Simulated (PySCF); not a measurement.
# 3-phenylpropionitrile (N#CCCc1ccccc1, C₉H₉N)

Geometry:
```
atom   x (Å)   y (Å)   z (Å)
  N1  -2.954   1.528   0.367
  C2  -2.705   0.412   0.185
  C3  -2.376  -0.984  -0.078
  C4  -1.265  -1.153  -1.128
  C5   0.062  -0.602  -0.679
  C6   0.392   0.740  -0.896
  C7   1.603   1.257  -0.439
  C8   2.502   0.438   0.242
  C9   2.184  -0.901   0.464
 C10   0.972  -1.414   0.007
 H11  -2.074  -1.453   0.873
 H12  -3.296  -1.492  -0.409
 H13  -1.582  -0.670  -2.065
 H14  -1.170  -2.229  -1.339
 H15  -0.310   1.390  -1.423
 H16   1.845   2.307  -0.617
 H17   3.453   0.842   0.597
 H18   2.885  -1.551   0.994
 H19   0.729  -2.467   0.180
```

Method: quadratic response CAM-B3LYP/aug-cc-pVDZ first hyperpolarisability, Taylor convention, gas phase in PySCF 2.14.0. Geometry: PBE0-D3(BJ)/def2-SVP.

(1) Give the tensor of the second harmonic β(−2ω;ω,ω) at 1907 nm in the axes of these coordinates.

Answers

(1) In au, Taylor convention; rows are the first index (the induced dipole):
|  | xx | yy | zz | xy | xz | yz |
| --- | --- | --- | --- | --- | --- | --- |
| x | -15.6 | +4.1 | -11.9 | +18.1 | +8.0 | +6.8 |
| y | +18.2 | +25.2 | -4.1 | +3.9 | +6.8 | +0.6 |
| z | +8.0 | +0.6 | -6.4 | +6.9 | -11.8 | -4.1 |

Norm of βᵢ = ⅓ Σⱼ (βᵢⱼⱼ + βⱼᵢⱼ + βⱼⱼᵢ): 45.9 au, hyper-Rayleigh value 20.9 au.

Cost: the PySCF run behind this (19 atoms in its input) took 2.7 min of wall time on one thread of Intel Xeon at 2.7 GHz, with a peak memory of 1.7 GiB. The host was shared, so the time is rough.
